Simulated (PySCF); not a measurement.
Isomers of C6H6BF2N, mass 141.056 u with the commonest isotopes. Method: PBE0-D3(BJ)/def2-SVP geometry optimisation, gas phase (PySCF). One conformer each, none proved a minimum here; rigid rotors.

Task: Order these by rotational constant A, smallest first.
A. `Nc1cccc(B(F)F)c1`
B. `NC1=CC=C(B(F)F)C=C1`
C. `c1cc(N)c(B(F)F)cc1`

Result: C (2235 MHz), A (2552 MHz), B (3654 MHz).

Task: Order these by radius of gyration √(Σ m r²/M), smallest first.
A. `Nc1ccc(B(F)F)cc1`
B. `Nc1ccccc1B(F)F`
C. `Nc1cccc(B(F)F)c1`

Result: B (2.209 Å), C (2.357 Å), A (2.436 Å).

Task: Order these by rotational constant B, smallest first.
A. `NC1=CC(B(F)F)=CC=C1`
B. `NC1=CC=CC=C1B(F)F`
C. `NC1=CC=C(B(F)F)C=C1`

Result: C (723.2 MHz), A (862.9 MHz), B (1094 MHz).

```tsv
SMILES	point group	Ia (u·Å²)	Ib (u·Å²)	Ic (u·Å²)	κ	μa (D)	μb (D)	μc (D)
Nc1cccc(B(F)F)c1	near Cs	198.06	585.68	783.31	-0.77	3.49	0.71	0.83
Nc1ccccc1B(F)F	–	226.15	462.15	688.27	-0.52	1.60	2.13	0.19
Nc1ccc(B(F)F)cc1	Cs	138.30	698.83	836.93	-0.92	4.87	0.01	0.69
```

Run times: 3 timed runs behind this (PBE0-D3(BJ)/def2-SVP geometry optimisation; inputs of 16 atoms) took 2.4 to 6.2 min of wall time each, on one thread of various Arm Neoverse processors. The hosts were shared with other jobs, which can slow a run.
